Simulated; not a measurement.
The program was given this input:
Input:
```yaml
crystal:
  periodic: [false, false, false]
  atoms:
    - {symbol: C, position_ang: [-0.00000000, -0.00000000, -0.61154905]}
    - {symbol: N, position_ang: [0.00000000, 0.00000000, 0.52418490]}
basis:
  gaussian:
    orbitals: cc-pVTZ
magnetization: {spin_polarized: true, initial_magnetization: 1}
correlation: {method: mp2}
```

Question: What does this run give for the SCF-reference <S^2>, total energy, number of basis functions, MP2 correlation energy?

Answer: 
* **SCF-reference <S^2>**: 1.027 (a pure doublet has 0.75; the lowest unrestricted Hartree–Fock solution found is strongly spin-contaminated, and the MP2 energies rest on it)
* **total energy**: -92.5157 Eh
* **number of basis functions**: 60
* **MP2 correlation energy**: -0.2806 Eh (the two 1s core orbitals are not correlated)
